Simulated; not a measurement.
Consider the redistribution: `[OH][Y]([Cl])[Cl]` + `[CH3][InH][SH]` → `[CH3][Y]([Cl])[Cl]` + `[OH][InH][SH]`.

Program: an electronic-structure code. Geometries: PBE0-D4/def2-TZVP. ΔE: electronic, gas phase. CBS: MP2 limit from def2 TZ/QZ plus the TZ coupled-cluster correction, frozen cores. Elements past krypton have def2 core potentials. For In, Y outer-core shells are correlated without core-valence functions, which leaves a few kJ/mol of doubt a bond. Each species was taken in one conformer, which may not be the lowest.

```csv
species,CCSD(T)/CBS(def2) energy (Eh)
`[OH][Y]([Cl])[Cl]`,-1033.83051
`[CH3][InH][SH]`,-628.67128
`[CH3][Y]([Cl])[Cl]`,-997.83419
`[OH][InH][SH]`,-664.60891
```

Question: Work out ΔE.

Answer: ΔE = (-997.83419) + (-664.60891) − (-1033.83051) − (-628.67128) = 0.05869 Eh = +154.1 kJ/mol.

Largest T1 diagnostic among the species: 0.016.

From PBE to PBE0 (25 % exact exchange), in def2-TZVPP and without D4, ΔE moves by +4.3 kJ/mol.

Wall-clock times of runs on species here: PBE0-D4/def2-TZVP vibrational analysis (3 runs), 42 to 99 s each. They ran on 2 to 4 threads (processor not recorded). Development build of the program.
